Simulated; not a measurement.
Consider the ligand exchange at the Si–S bond: `NC[SiH2]S[SiH3]` + `O[SiH](Br)O[SiH3]` → `[SiH3]O[SiH](Br)O[SiH3]` + `NC[SiH2]S`.

Computed with an electronic-structure code on PBE0-D4/def2-TZVP structures; ΔE is electronic, products minus reactants. CCSD(T)/CBS is the MP2 limit (def2-TZVPP, def2-QZVPP) plus CCSD(T) − MP2 in def2-TZVPP, frozen cores. Functionals use def2-TZVPP. For Br outer-core shells are correlated without core-valence functions, which leaves a few kJ/mol of doubt a bond. Scalar relativity is left out up to krypton. Each species was taken in one conformer, which may not be the lowest.

```tsv
level	ΔE (eV)
PBE-D4	-0.24
r2SCAN-D4	-0.36
PBE0-D4	-0.30
r2SCAN	-0.36
SCS-MP2/def2-TZVPP	-0.51
MP2/def2-QZVPP	-0.42
SCS-MP2/def2-QZVPP	-0.50
HF/CBS(def2)	-0.74
```

Q: What does CCSD(T)/CBS give? (Best estimate.)

A: the program gave: -0.44 eV. The listed levels differ from it by 0.20, 0.08, 0.14, 0.08, -0.07, 0.02, -0.06, -0.30 eV.

Largest T1 diagnostic among the species: 0.011.

From PBE to PBE0 (25 % exact exchange), in def2-TZVPP and without D4, ΔE moves by −0.06 eV. In def2-TZVPP, CCSD(T) changes the Hartree–Fock value by +0.25 eV (the triples alone add +0.05 eV) and MP2 changes it by +0.29 eV.

CCSD(T)/CBS has its own doubt, a few kJ/mol and more with outer-core shells, so smaller differences from it don't rank the levels.

Wall times of runs on species here (10 to 14 atoms): PBE-D4/def2-TZVPP single point (4 runs), 1.9 to 2.6 s each on 2 to 4 threads, plus one NVIDIA H100 GPU for 2 of the runs; PBE0-D4/def2-TZVP vibrational analysis, 3 min on 4 threads. They ran on various AMD EPYC and Arm Neoverse processors. The hosts and some GPUs were shared, so the times are rough. The program was a development build.
